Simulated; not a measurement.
Reactions of ClFH7N3Si2, SMILES `N[SiH](F)N[SiH](N)Cl`.

Isolated molecules relaxed with PBE0-D4/def2-TZVP; ΔE leaves out vibrations. CBS: MP2 limit from def2 TZ/QZ plus the TZ coupled-cluster correction, frozen cores. This one scheme is used for every species. Functionals use def2-TZVPP. B3LYP here is the variant with VWN-RPA as its local correlation; programs differ in this. Elements past krypton have def2 core potentials. For Ge, Sn outer-core shells are correlated without core-valence functions, which leaves a few kJ/mol of doubt a bond. Scalar relativity is left out up to krypton. Each species was taken in one conformer, which may not be the lowest.

```
                                                                            reaction  B2PLYP (eV)  B3LYP-D4 (eV)
        `N[Si@H](F)N[Si@@H](N)Cl` + `N[SiH2]N` → `N[SiH2]N[SiH](N)F` + `N[SiH](N)Cl`        -0.07          -0.08
     `N[Si@H](F)N[Si@@H](N)Cl` + `[OH][SnH3]` → `N[SiH](F)[O][SnH3]` + `N[SiH](N)Cl`        -0.68          -0.64
          `N[Si@H](F)N[Si@@H](N)Cl` + `O[SiH3]` → `N[SiH](Cl)O[SiH3]` + `N[SiH](N)F`        -0.60          -0.58
                   `N[Si@H](F)N[Si@@H](N)Cl` + CH₃SH → `CS[SiH](N)Cl` + `N[SiH](N)F`         0.11           0.11
                      `N[Si@H](F)N[Si@@H](N)Cl` + NH₃ → `N[SiH](N)Cl` + `N[SiH](N)F`         0.01           0.07
`N[Si@H](F)N[Si@@H](N)Cl` + `N[SiH](O)F` → `N[Si@@H](F)O[Si@@H](N)F` + `N[SiH](N)Cl`        -0.61          -0.58
                `N[Si@H](F)N[Si@@H](N)Cl` + `CNC` → `CN(C)[SiH](N)F` + `N[SiH](N)Cl`         0.03           0.03
`N[Si@H](F)N[Si@@H](N)Cl` + `[CH3][GeH2][F]` → `N[SiH](Cl)[GeH2][F]` + `CN[SiH](N)F`         1.51           1.45
                         `N[Si@H](F)N[Si@@H](N)Cl` + H₂ → `N[SiH2]F` + `N[SiH](N)Cl`         0.52           0.61
                   `N[Si@H](F)N[Si@@H](N)Cl` + CH₃OH → `N[SiH](O)Cl` + `CN[SiH](N)F`        -0.59          -0.52
```

Question: Give the CCSD(T)/CBS values in the same order. (Estimate.)

Answer: the program gave: -0.07, -0.68, -0.57, 0.10, 0.06, -0.56, 0.03, 1.57, 0.61, -0.55 eV.

Largest T1 diagnostic: 0.014, for `[OH][SnH3]`.

Wall times of runs on species here (2 to 15 atoms): PBE0-D4/def2-TZVPP single point (23 runs), 0.05 to 19 s each on 2 to 4 threads, plus one NVIDIA H100 GPU for 4 of the runs; PBE0-D4/def2-TZVP vibrational analysis (17 runs), 0.15 s to 2.6 min each on 2 to 4 threads, plus one NVIDIA H100 GPU for one of the runs. They ran on various AMD EPYC, Arm Neoverse and Intel Xeon processors (where recorded). Some hosts and some GPUs were shared with other jobs. The program was a development build.
